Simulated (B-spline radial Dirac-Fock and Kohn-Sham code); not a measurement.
# Auger decay of the M2 hole in Bk⁵⁺

System: berkelium as Bk⁵⁺ in the configuration [Rn] 5f6.

Calculated with an atomic code on a B-spline grid, using independent-particle rates on relativistic LDA orbitals of the hole state (multipoles up to L = 3, Coulomb Auger matrix elements, transition energies from Dirac-Fock). Kinetic energies are configuration averages from the vacuum level; the two-hole energies are estimated from single-hole states.

| transition | kinetic energy (eV) | width (meV) | share (%) |
| --- | --- | --- | --- |
| M2-M3N4 | 74.59 | 161 | 1.0 |
| M2-M4N2 | 90.81 | 851 | 5.5 |
| M2-M5N1 | 130.2 | 120 | 0.8 |
| M2-M3N5 | 133.0 | 314 | 2.0 |
| M2-M5N2 | 315.9 | 952 | 6.2 |
| M2-M4N3 | 409.8 | 490 | 3.2 |
| M2-M3N6 | 520.8 | 474 | 3.1 |
| M2-M3N7 | 537.4 | 372 | 2.4 |
| M2-M4N4 | 705.2 | 275 | 1.8 |
| M2-M4N5 | 761.3 | 494 | 3.2 |
| M2-M4N6 | 1152.8 | 2690 | 17.5 |
| M2-M4N7 | 1166.2 | 4260 | 27.7 |
| M2-M4O1 | 1281.5 | 211 | 1.4 |
| M2-M4O2 | 1359.8 | 176 | 1.1 |
| M2-M5N6 | 1376.0 | 156 | 1.0 |
| M2-M4O3 | 1440.6 | 116 | 0.8 |
| M2-M5O2 | 1585.3 | 148 | 1.0 |
| M2-M4O6 | 1699.4 | 110 | 0.7 |
| M2-M4O7 | 1701.1 | 182 | 1.2 |
| M2-N2N3 | 3206.2 | 157 | 1.0 |
| M2-N2N4 | 3505.6 | 163 | 1.1 |
| M2-N2N5 | 3556.7 | 251 | 1.6 |
| M2-N2N7 | 3960.3 | 169 | 1.1 |
| M2-N6N7 | 5016.9 | 178 | 1.2 |

Coster-Kronig rates are the weakest part of this model and often come out 1.5 to 2.5 times too large. The listed channels hold 88 % of the non-radiative rate. Summed by principal shells, of 15.4 eV in all: MMN 77.1 %, MMO 9.6 %, MNN 9.0 %, MNO 2.6 %, MMP 1.1 %, MNP 0.3 %.
